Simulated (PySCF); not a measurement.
Structure problem from calculated spectra and properties.

Elements present: C, F, H, N and Si. Monoisotopic mass: 177.0262 u.

- Dipole: 1.47 D [PBE0/pcSseg-1]
- NMR, other nuclei: isotropic shieldings of nuclei other than C and H, by class: 245 (1 N), 384 (1 F), 338 (1 Si), 383 (1 Si), 429 (1 Si) ppm [GIAO PBE0/pcSseg-1]
- 1H NMR: chemical shifts (computed TMS as zero) by class: 5.49 (1 H), 5.48 (1 H), 5.14 (1 H), 4.94 (1 H), 4.49 (1 H), 4.48 (1 H), 2.06 (3 H), 0.47 (2 H), 0.02 (1 H) ppm [GIAO PBE0/pcSseg-1]
- 13C NMR: chemical shifts (computed TMS as zero) by class: 118.1 (1 C), 81.1 (1 C), 7.1 (1 C), 6.0 (1 C) ppm [GIAO PBE0/pcSseg-1]
- Rotational structure: rotational constants A, B, C: 1.155, 0.538, 0.505 GHz [GFN2-xTB]

The electronic properties come from PySCF, for the isolated species, density fitting. Levels stand in brackets. Geometry: GFN2-xTB, one conformer, isolated molecule. GFN2-xTB frequencies show an imaginary mode (38i cm⁻¹), so this geometry is no minimum at that level. NMR classes are plain means over equivalent atoms (diastereotopic ones count apart unless rotation or inversion swaps them), as if these changed places fast.

**Question.** Which formula fits the mass and the elements?

**Answer.** C4H12FNSi3 (calculated 177.0262). No other formula that holds each of these elements comes within 0.0003 u with a fitting electron parity and a possible valence count.

**Question.** What is the compound? Reason from the data.

**Answer.** Numbering: `[CH3:1][C:2]#[C:3][SiH2:4][C@H:5]([SiH2:6][NH2:7])[SiH2:8][F:9]`. Its formula, C4H12FNSi3, gives 2 degrees of unsaturation: 0 rings and 2 π bonds in the structure found. 4 carbons fall into 4 classes; from least to most shielded: alkyne carbon [C2] (118.1 ppm), alkyne carbon [C3] (81.1 ppm), sp3 carbon bound to silicon [C5] (7.1 ppm), propargylic carbon [C1] (6.0 ppm). Hydrogen classes from least to most shielded: 1 H on a fluorine-bound silicon, Si8 (5.49 ppm), 1 H on a fluorine-bound silicon, Si8 (5.48 ppm), 1 H on an SiH2 silicon, Si6 (5.14 ppm), 1 H on an SiH2 silicon, Si6 (4.94 ppm), 1 H on an SiH2 silicon, Si4 (4.49 ppm), 1 H on an SiH2 silicon, Si4 (4.48 ppm), 3 H on a propargylic carbon, C1 (2.06 ppm), 2 H on a silicon-bound nitrogen, N7 (0.47 ppm), 1 H on an sp3 carbon bound to silicon, C5 (0.02 ppm). The other shieldings belong to: 245 ppm, silicon-bound nitrogen [N7]; 384 ppm, silicon-bound fluorine [F9]; 338 ppm, fluorine-bound silicon [Si8]; 383 ppm, SiH2 silicon [Si6]; 429 ppm, SiH2 silicon [Si4]. The optimised geometry has point group C1 and is an asymmetric top. Structure: `CC#C[SiH2][C@H]([SiH2]N)[SiH2]F`. Computed isomers that give other values at the same levels: `C#C[Si@@H](F)N[SiH2][SiH2]CC` (13C chemical shifts (computed TMS as zero) by class: 99.9 (1 C), 88.6 (1 C), 14.5 (1 C), 4.9 (1 C) ppm); `CN(C[SiH3])[Si@H](F)C#C[SiH3]` (13C chemical shifts (computed TMS as zero) by class: 118.8 (1 C), 109.9 (1 C), 37.3 (1 C), 33.9 (1 C) ppm); `FC1CC2(C1)[SiH2]N([SiH3])[SiH2]2` (13C chemical shifts (computed TMS as zero) by class: 88.6 (1 C), 39.1 (2 C), 15.9 (1 C) ppm). The assignments are read from this structure; whether some other isomer fits the data as well wasn't checked. The mirror image fits equally.

Shape of the structure used: `[CH3:1][C:2]#[C:3][SiH2:4][C@H:5]([SiH2:6][NH2:7])[SiH2:8][F:9]`: C3–Si4–C5–Si6 67°, Si4–C5–Si6–N7 -176°, Si4–C5–Si8–F9 180°, H–N7–Si6–C5 62°, H–N7–Si6–C5 -71°.

Cost: 4 timed runs behind this (PBE0/pcSseg-1 NMR shielding; inputs of 21 atoms) needed 61 s to 2 min of wall time each, on one thread of Arm Neoverse N1 or Arm Neoverse V1. The hosts were shared with other jobs.
